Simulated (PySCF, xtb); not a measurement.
trans-1,3,3,3-tetrafluoropropene (C₃H₂F₄), SMILES F/C=C/C(F)(F)F.

Harmonic wavenumbers (cm⁻¹) from GFN2-xTB (xtb) at its own minimum, in rising order: 43, 173, 176, 368, 377, 389, 499, 520, 624, 753, 853, 971, 1040, 1047, 1142, 1175, 1241, 1256, 1717, 3074, 3117.

**Question.** What does PySCF with B3LYP-D3(BJ)/def2-SVP give at its own minimum? (The exact figures need the calculation; the answer reports its results.)

**Answer.** 82, 196, 199, 392, 416, 424, 564, 586, 701, 863, 894, 963, 1131, 1194, 1220, 1268, 1330, 1363, 1772, 3212, 3217. Paired by order, the mean absolute difference is 69 cm⁻¹ and the zero-point energies are 29.4 and 31.4 kcal/mol.
